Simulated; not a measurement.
A set of 12 reactions (silylene loss), with CCSD(T)/CBS values in kJ/mol:

```json
{"reaction": "`NB(N)O[SiH3]` → `NB(N)O` + `[SiH2]`", "ΔE": "331.1"}
{"reaction": "`O[SiH2][Se][SiH3]` → `O[SiH2][SeH]` + `[SiH2]`", "ΔE": "303.7"}
{"reaction": "`N[SiH]([SiH3])[SeH]` → `N[SiH2][SeH]` + `[SiH2]`", "ΔE": "231.6"}
{"reaction": "`FCO[SiH3]` → `OCF` + `[SiH2]`", "ΔE": "316.6"}
{"reaction": "`[SiH3][O][Mg][SH]` → `[OH][Mg][SH]` + `[SiH2]`", "ΔE": "358.6"}
{"reaction": "`C=CCS[SiH3]` → `C=CCS` + `[SiH2]`", "ΔE": "297.6"}
{"reaction": "`CBN([SiH3])[SiH3]` → `CBN[SiH3]` + `[SiH2]`", "ΔE": "274.4"}
{"reaction": "`[F][Ge]([F])([F])[SiH3]` → `[F][GeH]([F])[F]` + `[SiH2]`", "ΔE": "261.7"}
{"reaction": "`[SiH3][SiH3]` → SiH₄ + `[SiH2]`", "ΔE": "237.4"}
{"reaction": "`[SiH3][GeH2][Cl]` → `[Cl][GeH3]` + `[SiH2]`", "ΔE": "254.8"}
{"reaction": "`[SiH3]OB(O[SiH3])O[SiH3]` → `OB(O[SiH3])O[SiH3]` + `[SiH2]`", "ΔE": "338.7"}
{"reaction": "`FCN[SiH3]` → `NCF` + `[SiH2]`", "ΔE": "275.6"}
```

Calculated with an electronic-structure code (gas phase, PBE0-D4/def2-TZVP geometries, no zero-point term in ΔE). CBS: MP2 limit from def2 TZ/QZ plus the TZ coupled-cluster correction, frozen cores. This one scheme is used for every species. Functionals use def2-TZVPP. B3LYP here is the variant with VWN-RPA as its local correlation; programs differ in this. For Ge, Mg, Se outer-core shells are correlated without core-valence functions, which leaves a few kJ/mol of doubt a bond. Scalar relativity is left out up to krypton. Each species was taken in one conformer, which may not be the lowest.

**Question.** Give the mean, mean absolute and largest difference (level minus CCSD(T)/CBS, kJ/mol) for: PBE-D4, r2SCAN-D4, PBE0-D4, ωB97X-V, r2SCAN, PBE0, B3LYP, HF/def2-TZVPP, SCS-MP2/def2-TZVPP, CCSD(T)/def2-TZVPP, MP2/def2-QZVPP, SCS-MP2/def2-QZVPP, MP2/CBS(def2), CCSD/CBS(def2). (Estimate.)

**Answer.** The calculation gave: 
```json
{"level": "PBE-D4", "mean": "0.8", "mean absolute": "9.5", "largest": "15.2"}
{"level": "r2SCAN-D4", "mean": "19.5", "mean absolute": "19.5", "largest": "24.7"}
{"level": "PBE0-D4", "mean": "9.8", "mean absolute": "9.8", "largest": "20.6"}
{"level": "ωB97X-V", "mean": "8.8", "mean absolute": "8.8", "largest": "11.5"}
{"level": "r2SCAN", "mean": "17.3", "mean absolute": "17.3", "largest": "23.2"}
{"level": "PBE0", "mean": "2.5", "mean absolute": "6.3", "largest": "15.1"}
{"level": "B3LYP", "mean": "-17.3", "mean absolute": "17.3", "largest": "-25.3"}
{"level": "HF/def2-TZVPP", "mean": "-16.6", "mean absolute": "16.6", "largest": "-28.9"}
{"level": "SCS-MP2/def2-TZVPP", "mean": "1.0", "mean absolute": "4.9", "largest": "8.0"}
{"level": "CCSD(T)/def2-TZVPP", "mean": "-7.6", "mean absolute": "7.6", "largest": "-10.6"}
{"level": "MP2/def2-QZVPP", "mean": "17.1", "mean absolute": "17.1", "largest": "21.1"}
{"level": "SCS-MP2/def2-QZVPP", "mean": "5.8", "mean absolute": "6.4", "largest": "11.7"}
{"level": "MP2/CBS(def2)", "mean": "19.9", "mean absolute": "19.9", "largest": "25.4"}
{"level": "CCSD/CBS(def2)", "mean": "-4.1", "mean absolute": "4.1", "largest": "-6.5"}
```

The largest T1 diagnostic in the set is 0.014, for `[SiH2]` (customary mark 0.02).

CCSD(T)/CBS is a level of theory with its own doubt, and the functionals carry their triple-zeta basis error, so these figures describe this set and don't rank the functionals.

Wall times of runs on species here (3 to 16 atoms): PBE-D4/def2-TZVPP single point (25 runs), 0.3 to 7 s each on 2 to 4 threads, plus one NVIDIA H100 GPU for 3 of the runs; r2SCAN-D4/def2-TZVPP single point (25 runs), 0.55 to 11 s each on 2 to 4 threads, plus one NVIDIA H100 GPU for 3 of the runs; wB97X-V/def2-TZVPP single point (25 runs), 0.7 to 19 s each on 2 to 4 threads, plus one NVIDIA H100 GPU for 3 of the runs; MP2/def2-QZVPP single point (23 runs), 3.8 to 39 s each on 2 to 4 threads, plus one NVIDIA H100 GPU for 3 of the runs; PBE0-D4/def2-TZVP relaxation (24 runs), 1.3 to 92 s each on 2 to 4 threads, plus one NVIDIA H100 GPU for 3 of the runs; PBE0-D4/def2-TZVP vibrational analysis (23 runs), 0.9 s to 3.9 min each on 2 to 4 threads, plus one NVIDIA H100 GPU for 2 of the runs. They ran on various AMD EPYC, Arm Neoverse and Intel Xeon processors (where recorded). Some hosts and some GPUs were shared, and the program was a development build.
